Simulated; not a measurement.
Reactions of C₂H₇FSSi (`FC[SiH2]CS`).

Program: an electronic-structure code. Geometries: PBE0-D4/def2-TZVP. ΔE: electronic, gas phase. CBS: MP2 limit from def2 TZ/QZ plus the TZ coupled-cluster correction, frozen cores. This one scheme is used for every species. DFT in def2-TZVPP. For Ge, Se outer-core shells are correlated without core-valence functions, which leaves a few kJ/mol of doubt a bond. Scalar relativity is left out up to krypton. One conformer a species, not always the lowest. Close contacts that the SMILES don't draw, and that count in the energies: Al···F 2.02 Å in `FC[SiH2][AlH][Cl]`.

```csv
reaction,CCSD(T)/CBS(def2) (eV)
`FC[SiH2]CS` + `FCSC[SiH3]` → `FC[SiH2]CF` + `[SiH3]CSCS`,0.34
`FC[SiH2]CS` + `CB(O)O` → `CB(O)OCF` + `[SiH3]CS`,0.24
`FC[SiH2]CS` + `C[O][GeH2][CH3]` → `CO[SiH2]CF` + `[CH3][GeH2][CH2]S`,-0.53
`FC[SiH2]CS` + H–F → `FC[SiH2]F` + CH₃SH,-1.32
`FC[SiH2]CS` + `SC=[Se]` → `SC[SiH2]S` + `FCC=[Se]`,-0.68
`FC[SiH2]CS` + `C[SiH](N)[AlH][Cl]` → `FC[SiH2][AlH][Cl]` + `C[SiH](N)CS`,?
`FC[SiH2]CS` + `[F][AlH][F]` → `F[SiH2]CS` + `F[CH2][AlH][F]`,0.66
`FC[SiH2]CS` + `BS` → `BSCS` + `FC[SiH3]`,?
`FC[SiH2]CS` + `CCCOCF` → `CC[SiH2]CS` + `FCCOCF`,-0.22
`FC[SiH2]CS` + `O[SiH3]` → `O[SiH2][SiH2]CF` + CH₃SH,?
```

Task: Fill in the missing values. (Best estimate.)

Result: Computed: `FC[SiH2]CS` + `C[SiH](N)[AlH][Cl]` → `FC[SiH2][AlH][Cl]` + `C[SiH](N)CS`: -0.46 eV; `FC[SiH2]CS` + `BS` → `BSCS` + `FC[SiH3]`: +0.49 eV; `FC[SiH2]CS` + `O[SiH3]` → `O[SiH2][SiH2]CF` + CH₃SH: +0.10 eV.

Largest T1 diagnostic: 0.017, for `SC=[Se]`.

Wall times of runs on species here (2 to 15 atoms): PBE0-D4/def2-TZVPP single point (30 runs), 0.15 to 4.7 s each on 2 to 4 threads, plus one NVIDIA H100 GPU for 2 of the runs; PBE0-D4/def2-TZVP vibrational analysis (19 runs), 1.2 s to 3.7 min each on 2 to 4 threads. They ran on various AMD EPYC, Arm Neoverse and Intel Xeon processors (where recorded). Some hosts and some GPUs were shared, and the program was a development build.
